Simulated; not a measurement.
# Nudged elastic band run: CH₆BClS

Input file:

```yaml
crystal:
  periodic: [false, false, false]
  atoms:
    - { symbol: B, position_ang: [0.131216, 0.092715, 0.22043] }
    - { symbol: Cl, position_ang: [0.217656, -0.828888, 1.813516] }
    - { symbol: C, position_ang: [1.413212, -0.010118, -0.721846] }
    - { symbol: H, position_ang: [1.456149, -1.047604, -1.118243] }
    - { symbol: H, position_ang: [1.366171, 0.662799, -1.60421] }
    - { symbol: H, position_ang: [2.374318, 0.163924, -0.193406] }
    - { symbol: H, position_ang: [-0.978055, 0.052126, -0.296704] }
    - { symbol: S, position_ang: [0.046728, 2.160791, 0.787084] }
    - { symbol: H, position_ang: [1.102043, 2.207028, 1.655134] }
    - { symbol: H, position_ang: [-0.845138, 2.023926, 1.810645] }
basis:
  gaussian: { orbitals: def2-SVP }
hamiltonian:
  xc: pbe
neb:
  order_check: false
  images: 7
  f_tol: 0.03
  max_iterations: 60
  spring: 50.0
  final_atoms:
    - { symbol: B, position_ang: [0.10492728, 0.90863248, -0.36589889] }
    - { symbol: Cl, position_ang: [-0.37394702, -0.9327443, 2.68199208] }
    - { symbol: C, position_ang: [1.41950159, 0.15736146, -0.74945735] }
    - { symbol: H, position_ang: [1.36018497, -0.85615061, -0.28938908] }
    - { symbol: H, position_ang: [1.47434969, -0.01957721, -1.84438924] }
    - { symbol: H, position_ang: [2.36119135, 0.63021326, -0.40730055] }
    - { symbol: H, position_ang: [-0.9808879, 0.59245982, -0.81358174] }
    - { symbol: S, position_ang: [-0.01677696, 2.28997194, 0.78829792] }
    - { symbol: H, position_ang: [1.30445057, 2.40777113, 1.11895429] }
    - { symbol: H, position_ang: [-0.36869358, 0.29876104, 2.23317257] }
  initial_path:
    images:
      - { positions_ang: [[0.131216, 0.092715, 0.22043], [0.217656, -0.828888, 1.813516], [1.413212, -0.010118, -0.721846], [1.456149, -1.047604, -1.118243], [1.366171, 0.662799, -1.60421], [2.374318, 0.163924, -0.193406], [-0.978055, 0.052126, -0.296704], [0.046728, 2.160791, 0.787084], [1.102043, 2.207028, 1.655134], [-0.845138, 2.023926, 1.810645]] }
      - { positions_ang: [[0.09312761, 0.07790581, 0.1609495], [0.15112258, -0.62339097, 1.90812949], [1.40311876, -0.01128788, -0.74171446], [1.50634376, -1.05360182, -1.085522], [1.34250969, 0.62626112, -1.64578233], [2.3203831, 0.24217134, -0.19272121], [-0.99432777, 0.06187539, -0.37858547], [0.07559108, 2.14307243, 0.76859454], [1.00151592, 2.17537135, 1.7427554], [-0.61508472, 1.83832223, 1.81629655]] }
      - { positions_ang: [[0.05503922, 0.06309661, 0.101469], [0.08458916, -0.41789393, 2.00274298], [1.39302552, -0.01245776, -0.76158292], [1.55653851, -1.05959964, -1.052801], [1.31884837, 0.58972324, -1.68735466], [2.2664482, 0.32041868, -0.19203642], [-1.01060054, 0.07162477, -0.46046694], [0.10445417, 2.12535386, 0.75010507], [0.90098884, 2.14371471, 1.83037679], [-0.38503145, 1.65271846, 1.82194809]] }
      - { positions_ang: [[0.01695083, 0.04828742, 0.0419885], [0.01805573, -0.2123969, 2.09735646], [1.38293228, -0.01362763, -0.78145138], [1.60673327, -1.06559746, -1.02008], [1.29518706, 0.55318535, -1.72892699], [2.2125133, 0.39866602, -0.19135163], [-1.02687331, 0.08137416, -0.5423484], [0.13331725, 2.10763529, 0.73161561], [0.80046176, 2.11205806, 1.91799819], [-0.15497817, 1.46711469, 1.82759964]] }
      - { positions_ang: [[-0.02113756, 0.03347823, -0.017492], [-0.04847769, -0.00689987, 2.19196995], [1.37283904, -0.01479751, -0.80131984], [1.65692802, -1.07159528, -0.987359], [1.27152575, 0.51664747, -1.77049931], [2.1585784, 0.47691336, -0.19066684], [-1.04314608, 0.09112354, -0.62422987], [0.16218033, 2.08991672, 0.71312615], [0.69993468, 2.08040142, 2.00561958], [0.07507511, 1.28151092, 1.83325118]] }
      - { positions_ang: [[0.01037865, 0.25226679, -0.10459372], [-0.12984502, -0.23836098, 2.31447548], [1.38450467, 0.02824223, -0.78835421], [1.58274226, -1.01773411, -0.81286652], [1.32223174, 0.3825913, -1.7889718], [2.20923164, 0.51523833, -0.24482526], [-1.02758153, 0.21645761, -0.67156784], [0.11744101, 2.13993052, 0.73191909], [0.85106365, 2.16224385, 1.78395326], [-0.03586706, 1.03582345, 1.93323153]] }
      - { positions_ang: [[0.04189486, 0.47105535, -0.19169545], [-0.21121236, -0.46982208, 2.43698101], [1.39617031, 0.07128197, -0.77538859], [1.5085565, -0.96387294, -0.63837404], [1.37293772, 0.24853513, -1.80744428], [2.25988488, 0.55356331, -0.29898369], [-1.01201699, 0.34179168, -0.71890581], [0.07270169, 2.18994433, 0.75071203], [1.00219262, 2.24408628, 1.56228693], [-0.14680924, 0.79013598, 2.03321187]] }
      - { positions_ang: [[0.07341107, 0.68984391, -0.27879717], [-0.29257969, -0.70128319, 2.55948654], [1.40783595, 0.11432171, -0.76242297], [1.43437074, -0.91001178, -0.46388156], [1.42364371, 0.11447896, -1.82591676], [2.31053811, 0.59188828, -0.35314212], [-0.99645244, 0.46712575, -0.76624377], [0.02796236, 2.23995813, 0.76950498], [1.1533216, 2.3259287, 1.34062061], [-0.25775141, 0.54444851, 2.13319222]] }
      - { positions_ang: [[0.10492728, 0.90863248, -0.36589889], [-0.37394702, -0.9327443, 2.68199208], [1.41950159, 0.15736146, -0.74945735], [1.36018497, -0.85615061, -0.28938908], [1.47434969, -0.01957721, -1.84438924], [2.36119135, 0.63021326, -0.40730055], [-0.9808879, 0.59245982, -0.81358174], [-0.01677696, 2.28997194, 0.78829792], [1.30445057, 2.40777113, 1.11895429], [-0.36869358, 0.29876104, 2.23317257]] }
```

Command:

```bash
$ dft run input.yaml --threads 2 --pin off --max-ram 3072MiB --backend cpu --events-out ev --progress --plain --runs-dir out
```

Output, in part (warnings, iteration lines, the closing report on the highest movable image, with atoms numbered from 0):

```
NEB end point (image 0): max|allowed force component| = 1.443e-2 eV/Å (the criterion of neb.relax_end_points is 1.000e-2)
NEB end point (image 8): max|allowed force component| = 1.228e-2 eV/Å (the criterion of neb.relax_end_points is 1.000e-2)
NEB iter   1: max|band force component| = 7.398e0 eV/Å  barrier→ = 4.6019 eV  barrier← = 4.4659 eV  Δτ_max = 0.1963 Å  (241 SCF iters)
NEB iter   2: max|band force component| = 4.271e0 eV/Å  barrier→ = 2.7809 eV  barrier← = 2.6450 eV  Δτ_max = 0.2000 Å  (225 SCF iters)
NEB iter   3: max|band force component| = 2.610e0 eV/Å  barrier→ = 1.5551 eV  barrier← = 1.4192 eV  Δτ_max = 0.2000 Å  (201 SCF iters)
NEB iter   4: max|band force component| = 2.049e0 eV/Å  barrier→ = 0.9471 eV  barrier← = 0.8111 eV  Δτ_max = 0.2000 Å  (203 SCF iters)
NEB iter   5: max|band force component| = 1.362e0 eV/Å  barrier→ = 0.7455 eV  barrier← = 0.6096 eV  Δτ_max = 0.1966 Å  (200 SCF iters)
NEB iter   6: max|band force component| = 5.446e-1 eV/Å  barrier→ = 0.5639 eV  barrier← = 0.4280 eV  Δτ_max = 0.1982 Å  (195 SCF iters)
NEB iter   7: max|band force component| = 6.043e-1 eV/Å  barrier→ = 0.5165 eV  barrier← = 0.3805 eV  Δτ_max = 0.1002 Å  (193 SCF iters)
NEB iter   8: max|band force component| = 3.051e-1 eV/Å  barrier→ = 0.5072 eV  barrier← = 0.3712 eV  CI = image 4  Δτ_max = 0.1608 Å  (191 SCF iters)
NEB iter   9: max|band force component| = 7.506e-1 eV/Å  barrier→ = 0.5807 eV  barrier← = 0.4448 eV  CI = image 4  Δτ_max = 0.0811 Å  (199 SCF iters)
NEB iter  10: max|band force component| = 3.985e-1 eV/Å  barrier→ = 0.5609 eV  barrier← = 0.4249 eV  CI = image 4  Δτ_max = 0.0804 Å  (192 SCF iters)
NEB iter  11: max|band force component| = 1.401e-1 eV/Å  barrier→ = 0.5472 eV  barrier← = 0.4112 eV  CI = image 4  Δτ_max = 0.0345 Å  (187 SCF iters)
NEB iter  12: max|band force component| = 1.210e-1 eV/Å  barrier→ = 0.5392 eV  barrier← = 0.4033 eV  CI = image 4  Δτ_max = 0.0362 Å  (191 SCF iters)
NEB iter  13: max|band force component| = 1.020e-1 eV/Å  barrier→ = 0.5374 eV  barrier← = 0.4015 eV  CI = image 4  Δτ_max = 0.0249 Å  (190 SCF iters)
NEB iter  14: max|band force component| = 3.519e-2 eV/Å  barrier→ = 0.5367 eV  barrier← = 0.4007 eV  CI = image 4  Δτ_max = 0.0439 Å  (183 SCF iters)
NEB iter  15: max|band force component| = 7.686e-2 eV/Å  barrier→ = 0.5363 eV  barrier← = 0.4004 eV  CI = image 4  Δτ_max = 0.0219 Å  (189 SCF iters)
NEB iter  16: max|band force component| = 1.324e-2 eV/Å  barrier→ = 0.5363 eV  barrier← = 0.4003 eV  CI = image 4  Δτ_max = 0.0000 Å  (357 SCF iters)
Total energy: -25148.36816873 eV, -924.1854840248 hartree
Atom 0 at     0.025712     0.416340     0.053254 Å, force    -0.012131     0.000433    -0.009160 eV/Å
Atom 1 at    -0.026302    -0.556661     2.044856 Å, force    -0.002140    -0.003599     0.001705 eV/Å
Atom 2 at     1.389703     0.049872    -0.642721 Å, force     0.007072    -0.002721    -0.003904 eV/Å
Atom 3 at     1.448570    -1.031013    -0.884853 Å, force    -0.000429     0.002913     0.001547 eV/Å
Atom 4 at     1.451761     0.601258    -1.607733 Å, force    -0.002302    -0.000770     0.004090 eV/Å
Atom 5 at     2.286627     0.319229    -0.047802 Å, force     0.000998     0.000212     0.000584 eV/Å
Atom 6 at    -1.055751     0.077986    -0.383616 Å, force     0.006163     0.001025     0.005481 eV/Å
Atom 7 at    -0.175926     2.208594     0.801932 Å, force    -0.002305    -0.001494     0.001833 eV/Å
Atom 8 at     1.144689     2.459316     1.042884 Å, force     0.002829     0.001506    -0.000376 eV/Å
Atom 9 at    -0.204785     0.931778     1.976199 Å, force     0.002244     0.002493    -0.001801 eV/Å
Dipole moment:     0.250894     0.216458     0.007302 e Å
```

It converged. Another band between the same ends (7 images) ends at a top of the same energy, where a vibrational analysis finds 1 clearly imaginary mode. The orbitals stay closed-shell, which can raise the energy where a bond breaks towards radicals; this wasn't checked here.

Final band (atoms are numbered from 1 in the order of the input):

| image | path coordinate (Å) | energy (kJ/mol) | B1–Cl2 (Å) | S8–H10 (Å) | Cl2–H10 (Å) |
| --- | --- | --- | --- | --- | --- |
| 0 | 0.00 | 0.0 | 1.84 | 1.36 | 3.04 |
| 1 | 0.48 | 1.7 | 1.84 | 1.36 | 2.86 |
| 2 | 0.95 | 7.1 | 1.86 | 1.37 | 2.51 |
| 3 | 1.43 | 25.1 | 1.95 | 1.42 | 1.98 |
| 4 | 1.91 | 51.7 | 2.22 | 1.73 | 1.50 |
| 5 | 2.44 | 28.9 | 2.76 | 2.13 | 1.34 |
| 6 | 2.98 | 15.9 | 3.27 | 2.38 | 1.31 |
| 7 | 3.51 | 13.7 | 3.53 | 2.47 | 1.31 |
| 8 | 4.04 | 13.1 | 3.59 | 2.49 | 1.31 |

Time of the run: 3.4 min on 2 threads of Intel(R) Xeon(R) Platinum 8259CL CPU @ 2.50GHz (Skylake/Cascade Lake), on a shared host, peak memory 0.15 GiB.
